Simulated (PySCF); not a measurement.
Isomers of [C8H13O]- (charge -1), one GFN2-xTB conformer each. Single-point energies are computed at PBE0/pcSseg-1 (PySCF, gas phase, no added dispersion term), electronic only.

```json
{"SMILES": "C=CC[C@@]1([O-])C[C@@H]1CC", "GFN2-xTB relative energy (kJ/mol)": "0.0"}
{"SMILES": "C=CCC(C)([O-])CC=C", "GFN2-xTB relative energy (kJ/mol)": "34.0"}
```

Conformers: `[CH2:1]=[CH:2][CH2:3][C@@:4]1([O-:5])[CH2:6][C@@H:7]1[CH2:8][CH3:9]` (charge -1) with C1–C2–C3–C4 111°, C2–C3–C4–O5 76°, C6–C7–C8–C9 73°; `[CH2:1]=[CH:2][CH2:3][C:4]([CH3:5])([O-:6])[CH2:7][CH:8]=[CH2:9]` (charge -1) with C1–C2–C3–C4 -121°, C2–C3–C4–C5 172°, C3–C4–C7–C8 55°, C4–C7–C8–C9 101°.

Task: What does PBE0/pcSseg-1 give for the same structures?

Result: 
| SMILES | PBE0/pcSseg-1 E (Eh) | PBE0/pcSseg-1 (kJ/mol) | GFN2-xTB (kJ/mol) | point group |
| --- | --- | --- | --- | --- |
| C=CCC(C)([O-])CC=C | -387.33950 | 0.0 | 34.0 | C1 |
| C=CC[C@@]1([O-])C[C@@H]1CC | -387.33890 | 1.6 | 0.0 | C1 |

GFN2-xTB puts C=CC[C@@]1([O-])C[C@@H]1CC lowest instead. As drawn, the higher has a three-membered ring, which the lower lacks. Neighbours under 21 kJ/mol apart (C=CCC(C)([O-])CC=C and C=CC[C@@]1([O-])C[C@@H]1CC) can change places with a better method, another conformer or zero-point energy.

Of two timed runs behind this (PBE0/pcSseg-1 NMR shielding; inputs of 22 atoms), the shorter needed 51 s of wall time and the longer 59 s, on one thread (processor not recorded).
